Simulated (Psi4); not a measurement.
Cl$_{4}$Ti, charge -1, doublet, at a GFN2-xTB geometry (such geometries of metal compounds can be far from the true shape) (the multiplicity is a formal guess) (a gas-phase anion, which may not be bound at this level).

Psi4 was given this input:
```
memory 2 GB

molecule {
-1 2
  Ti    0.00000000   -0.00000000    0.00000000
  Cl    1.75894526   -0.55559393   -1.20355078
  Cl    0.63921582    0.49710403    2.04826713
  Cl   -0.98686628    1.74834876   -0.90580300
  Cl   -1.41129480   -1.68985885    0.06108664
}

set basis 6-31g
set reference uks

energy('b3lyp')
print_variables()
```

Problem. What does this run give for the nuclear repulsion energy, number of basis functions?

Solution. 
The nuclear repulsion energy comes out as 614.5488 Eh and the number of basis functions is 81.

The nuclear repulsion energy follows from the nuclear charges and positions alone, and the number of basis functions from the elements and the basis set (with Cartesian d functions on Ti here).

Neither depends on the state on which the SCF converges.
